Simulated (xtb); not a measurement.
C₂₁H₄₅N₆Y, SMILES CC(C)[N]1C=[N](C(C)C)->[Y]123([N](C=[N]->2C(C)C)C(C)C)[N](C=[N]->3C(C)C)C(C)C. All values are semi-empirical tight-binding results from xtb (GFN2-xTB unless named), good for trends rather than for accurate numbers. Coordinates come from a GFN2-xTB optimisation. The values are those of a single conformer.

For metal compounds this method's bond lengths and energies can be far off.

Computed properties:
```
Quantity                                       Result
-------------------------------------  --------------
point group as xtb finds it                        D3
orbital gap                                   1.31 eV
zero-point energy                      396.8 kcal/mol
G − E(el) at 298.15 K (modified RRHO)  353.9 kcal/mol
```
